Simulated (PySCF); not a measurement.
Al(OH)3(SH2) (AlH₅O₃S), SMILES S.[OH][Al]([OH])[OH] (of its parts, which are bonded in the computed structure), neutral, multiplicity 1.

Geometry optimised at B3LYP-D3(BJ)/def2-SVP. The structure was generated by enumeration; whether it is a known compound was not checked. The values are those of a single conformer.

All values below come from PySCF with TDDFT-M06-2X/def2-SVPD.

Vertical excitations. 

Computed excitation energies, oscillator strengths and character:
| state | energy (eV) | λ (nm) | f | main pairs |
|---|---|---|---|---|
| S1 | 6.79 | 183 | 0.000 | HOMO→LUMO+1 66 % |
| S2 | 7.15 | 173 | 0.107 | HOMO→LUMO 84 % |
| S3 | 7.40 | 168 | 0.028 | HOMO−1→LUMO 73 % |
| S4 | 7.55 | 164 | 0.023 | HOMO−2→LUMO 69 % |
| S5 | 7.84 | 158 | 0.024 | HOMO→LUMO+2 31 %, HOMO−3→LUMO 25 %, HOMO−5→LUMO 7 % |
| S6 | 8.14 | 152 | 0.062 | HOMO−3→LUMO 36 %, HOMO−5→LUMO 17 %, HOMO→LUMO+2 8 % |
| S7 | 8.28 | 150 | 0.043 | HOMO−4→LUMO 55 % |
| S8 | 8.43 | 147 | 0.012 | HOMO−1→LUMO+1 56 % |
| S9 | 8.52 | 146 | 0.013 | HOMO−1→LUMO+1 21 %, HOMO−6→LUMO 19 %, HOMO−2→LUMO+3 7 %, HOMO→LUMO+4 6 % |
| S10 | 8.55 | 145 | 0.046 | HOMO−2→LUMO+1 17 %, HOMO−1→LUMO+2 12 %, HOMO→LUMO+5 11 %, HOMO−5→LUMO 10 % |
| T1 | 6.48 | 191 | 0 | HOMO→LUMO+1 62 % |
| T2 | 6.85 | 181 | 0 | HOMO→LUMO 69 % |
| T3 | 7.12 | 174 | 0 | HOMO−1→LUMO 56 % |
| T4 | 7.31 | 170 | 0 | HOMO−2→LUMO 53 % |
Triplets are in the Tamm–Dancoff approximation, which puts them higher than full response would, so one can lie above its singlet here.
